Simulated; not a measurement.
Problem. Coulomb parameter of the 3d shell of the copper ion Cu3+ in the model configuration [Ar] 3d7 4s1, as a second difference U = [E(n + 0.5) + E(n - 0.5) - 2 E(n)] / (0.5)^2 with all orbitals relaxed. "Bare": the charge of the atom changes with n. "Screened": the 4s shell takes up the change at fixed total charge, which measures U(3d,3d) + U(4s,4s) - 2 U(3d,4s). Method: scalar-relativistic Kohn-Sham, PBE, spin-unpolarised, spherical densities, point nucleus; computed with a radial shooting solver on a logarithmic mesh with Libxc functionals. Estimate both.

Solution. U(bare) = 21.930 eV, U(screened by 4s) = 5.789 eV, against the Slater integral F0(3d,3d) = 30.738 eV with frozen orbitals.

Run times: 5 timed runs behind this took 0.09 to 0.1 s of wall time each (median 0.09 s), on one thread (processor not recorded).
